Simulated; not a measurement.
Reactions of `F[SiH](Br)N[SiH3]`.

Computed with an electronic-structure code on PBE0-D4/def2-TZVP structures; ΔE is electronic, products minus reactants. CBS: MP2 limit from def2 TZ/QZ plus the TZ coupled-cluster correction, frozen cores. This one scheme is used for every species. No spin–orbit coupling; open shells (•) take unrestricted orbitals. For Br, Ge outer-core shells are correlated without core-valence functions, which leaves a few kJ/mol of doubt a bond. Scalar relativity is left out up to krypton. One conformer a species, not always the lowest.

Order these by ΔE at CCSD(T)/CBS, lowest first. (An estimate is asked.)
A. `F[SiH](Br)N[SiH3]` + `CCC(C)O` → `CC[SiH](F)Br` + `CC(O)N[SiH3]`
B. `F[SiH](Br)N[SiH3]` + `[CH3][Ge][OH]` → `[CH3][Ge][O][SiH3]` + `N[SiH](F)Br`
C. `F[SiH](Br)N[SiH3]` + H–F → `F[SiH](F)Br` + `N[SiH3]`
D. `F[SiH](Br)N[SiH3]` + `OC(F)[SiH3]` → `FC([SiH3])O[SiH3]` + `N[SiH](F)Br`
E. `F[SiH](Br)N[SiH3]` → `[NH][SiH3]`• + `F[SiH]Br`•
F. `F[SiH](Br)N[SiH3]` + `S[SiH]1CO1` → `[SiH3]S[SiH]1CO1` + `N[SiH](F)Br`
G. `F[SiH](Br)N[SiH3]` + `NCS` → `N[SiH](F)Br` + `[SiH3]NCS`

C (-61.7 kJ/mol), B (-44.3 kJ/mol), D (-27.6 kJ/mol), F (-7.7 kJ/mol), G (+5.0 kJ/mol), A (+90.2 kJ/mol), E (+519.1 kJ/mol).

Largest T1 diagnostic: 0.015, for `[NH][SiH3]`•.

Wall times of runs on species here: PBE0-D4/def2-TZVP vibrational analysis (12 runs), 1.2 s to 7.9 min each. They ran on 2 to 4 threads of various AMD EPYC, Arm Neoverse and Intel Xeon processors (where recorded). Some shared hosts; development build.
